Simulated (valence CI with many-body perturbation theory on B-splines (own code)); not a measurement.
# E1 line list for Lr98+

Computed by configuration interaction combined with many-body perturbation theory (CI+MBPT): three valence electrons over a frozen Dirac-Fock core [He], radial functions for each j: 11 s, 11 p, 9 d, 7 f, 5 g, 2 h, 1 i, with the one-electron correlation potential Σ1, the two-electron term Σ2, the three-electron term Σ3, Breit, model QED; selected CI, second order for the rest (own B-spline code, finite nucleus).

No measured spectrum was set against this ion. As an estimate, large intervals hold to a few tenths of a per cent, small ones and those within an open d or f shell to about a per cent.

Lines 1 to 50 of 226 in falling wavelength, among levels below 33951 eV, chosen from the strongest by gf and those to the six lowest levels. Wavelengths and rates use the calculated energies. Electric multipoles are in the length gauge, E1 and E2 with the static RPA response of the core. Weak lines are less certain than strong ones. Lines between different terms over intervals too small for the method are left out, as are lines whose strength nearly cancels. The highest levels of a list are the least certain.

Levels are named by their leading jj configuration (3d3/2^4 stands for four electrons in 3d with j = 3/2), which in mixed levels can hold well under half, so a name can repeat and another be missing. Letters in brackets count levels of one name in rising energy.

```
λ vac (Å)                       Upper                       Lower   A (s⁻¹)  S (a.u.)
    113.7          (2s^2 4f7/2) J=7/2          (2s^2 4d5/2) J=5/2  1.48e+10  8.56e-02
    56.46          (2s^2 4f5/2) J=5/2          (2s^2 4d3/2) J=3/2  1.11e+11  5.91e-02
    52.11          (2s^2 4d5/2) J=5/2          (2s^2 4p3/2) J=3/2  2.34e+11  9.81e-02
    32.56      (2s 2p1/2 2p3/2) J=5/2          (2s^2 2p3/2) J=3/2  1.48e+10  1.52e-03
    25.22          (2s 2p1/2^2) J=1/2          (2s^2 2p1/2) J=1/2  5.90e+10  9.34e-04
    24.93       (2p1/2^2 2p3/2) J=3/2  (2s 2p1/2 2p3/2) J=3/2 [b]  3.59e+10  1.10e-03
    24.31  (2s 2p1/2 2p3/2) J=3/2 [b]          (2s^2 2p3/2) J=3/2  2.51e+10  7.14e-04
    24.15      (2s 2p1/2 2p3/2) J=1/2          (2s^2 2p3/2) J=3/2  3.58e+10  4.98e-04
    22.24      (2s 2p1/2 3d5/2) J=7/2      (2s 2p1/2 3p3/2) J=5/2  6.83e+11  2.97e-02
    22.23  (2s 2p1/2 3d5/2) J=5/2 [a]  (2s 2p1/2 3p3/2) J=3/2 [a]  6.97e+11  2.27e-02
    22.14       (2p1/2^2 3d5/2) J=5/2       (2p1/2^2 3p3/2) J=3/2  5.80e+11  1.86e-02
    22.04  (2s 2p1/2 3d5/2) J=5/2 [b]  (2s 2p1/2 3p3/2) J=3/2 [b]  6.12e+11  1.94e-02
    21.89          (2s^2 3d5/2) J=5/2          (2s^2 3p3/2) J=3/2  7.61e+11  2.36e-02
    21.77      (2s 2p1/2 3d5/2) J=3/2      (2s 2p1/2 3p3/2) J=1/2  6.27e+11  1.28e-02
    19.79       (2p1/2^2 2p3/2) J=3/2      (2s 2p1/2 2p3/2) J=5/2  1.52e+11  2.32e-03
    18.60       (2p1/2^2 2p3/2) J=3/2  (2s 2p1/2 2p3/2) J=3/2 [a]  3.50e+10  4.45e-04
    13.68  (2s 2p1/2 4d3/2) J=3/2 [b]  (2s 2p1/2 4p1/2) J=1/2 [b]  5.70e+12  2.88e-02
    13.63      (2s 2p1/2 4d3/2) J=1/2  (2s 2p1/2 4p1/2) J=1/2 [b]  8.79e+12  2.20e-02
    13.49          (2s^2 4d3/2) J=3/2          (2s^2 4p1/2) J=1/2  1.06e+13  5.13e-02
    13.45  (2s 2p1/2 4d3/2) J=3/2 [a]  (2s 2p1/2 4p1/2) J=1/2 [a]  1.04e+13  5.02e-02
    13.44      (2s 2p1/2 4d3/2) J=5/2      (2s 2p1/2 4p1/2) J=3/2  1.06e+13  7.64e-02
    13.34  (2s 2p1/2 4d3/2) J=3/2 [b]      (2s 2p1/2 4p1/2) J=3/2  4.86e+12  2.28e-02
    13.29  (2s 2p1/2 4p3/2) J=3/2 [b]     (2s 2p1/2 4s) J=1/2 [b]  7.01e+12  3.25e-02
    13.27      (2s 2p1/2 4p3/2) J=1/2     (2s 2p1/2 4s) J=1/2 [b]  1.11e+13  2.55e-02
    13.14  (2s 2p1/2 4p3/2) J=3/2 [a]     (2s 2p1/2 4s) J=1/2 [a]  1.28e+13  5.73e-02
    13.13          (2s^2 4p3/2) J=3/2             (2s^2 4s) J=1/2  1.31e+13  5.84e-02
    13.10      (2s 2p1/2 4p3/2) J=5/2         (2s 2p1/2 4s) J=3/2  1.30e+13  8.68e-02
    13.09  (2s 2p1/2 4p3/2) J=3/2 [b]         (2s 2p1/2 4s) J=3/2  5.88e+12  2.60e-02
    5.728  (2s 2p1/2 3d3/2) J=3/2 [b]  (2s 2p1/2 3p1/2) J=1/2 [b]  1.86e+13  6.92e-03
    5.712      (2s 2p1/2 3d3/2) J=1/2  (2s 2p1/2 3p1/2) J=1/2 [b]  2.58e+13  4.74e-03
    5.575          (2s^2 3d3/2) J=3/2          (2s^2 3p1/2) J=1/2  3.36e+13  1.15e-02
    5.568       (2p1/2^2 3d3/2) J=3/2       (2p1/2^2 3p1/2) J=1/2  3.50e+13  1.19e-02
    5.546  (2s 2p1/2 3d3/2) J=3/2 [a]  (2s 2p1/2 3p1/2) J=1/2 [a]  3.35e+13  1.13e-02
    5.534      (2s 2p1/2 3d3/2) J=5/2      (2s 2p1/2 3p1/2) J=3/2  3.51e+13  1.76e-02
    5.532  (2s 2p1/2 3p3/2) J=3/2 [b]     (2s 2p1/2 3s) J=1/2 [b]  2.64e+13  8.82e-03
    5.521      (2s 2p1/2 3p3/2) J=1/2     (2s 2p1/2 3s) J=1/2 [b]  3.98e+13  6.60e-03
    5.484  (2s 2p1/2 3d3/2) J=3/2 [b]      (2s 2p1/2 3p1/2) J=3/2  1.54e+13  5.01e-03
    5.466       (2p1/2^2 3p3/2) J=3/2          (2p1/2^2 3s) J=1/2  4.85e+13  1.57e-02
    5.412  (2s 2p1/2 3p3/2) J=3/2 [a]     (2s 2p1/2 3s) J=1/2 [a]  4.90e+13  1.53e-02
    5.408          (2s^2 3p3/2) J=3/2             (2s^2 3s) J=1/2  5.39e+13  1.68e-02
    5.406      (2s 2p1/2 3p3/2) J=5/2         (2s 2p1/2 3s) J=3/2  5.37e+13  2.51e-02
    5.381  (2s 2p1/2 3p3/2) J=3/2 [b]         (2s 2p1/2 3s) J=3/2  2.46e+13  7.55e-03
    2.098       (2p1/2^2 4p1/2) J=1/2       (2p1/2^2 3d3/2) J=3/2  1.36e+14  1.24e-03
    2.096  (2s 2p1/2 4p1/2) J=1/2 [a]  (2s 2p1/2 3d3/2) J=3/2 [a]  1.33e+14  1.21e-03
    2.095      (2s 2p1/2 4p1/2) J=3/2      (2s 2p1/2 3d3/2) J=5/2  1.02e+14  1.86e-03
    2.095          (2s^2 4p1/2) J=1/2          (2s^2 3d3/2) J=3/2  1.37e+14  1.25e-03
    2.092         (2s 2p1/2 4s) J=3/2  (2s 2p1/2 3p3/2) J=3/2 [b]  8.17e+13  1.48e-03
    2.089          (2p1/2^2 4s) J=1/2       (2p1/2^2 3p3/2) J=3/2  3.45e+14  3.10e-03
    2.089     (2s 2p1/2 4s) J=1/2 [a]  (2s 2p1/2 3p3/2) J=3/2 [a]  3.67e+14  3.30e-03
    2.088     (2s 2p1/2 4s) J=1/2 [b]      (2s 2p1/2 3p3/2) J=1/2  1.61e+14  1.45e-03
```

Cost: the calculation behind this took 1.8 min of wall time on one thread of Arm Neoverse V1. The host was shared with other jobs, which can slow a run.
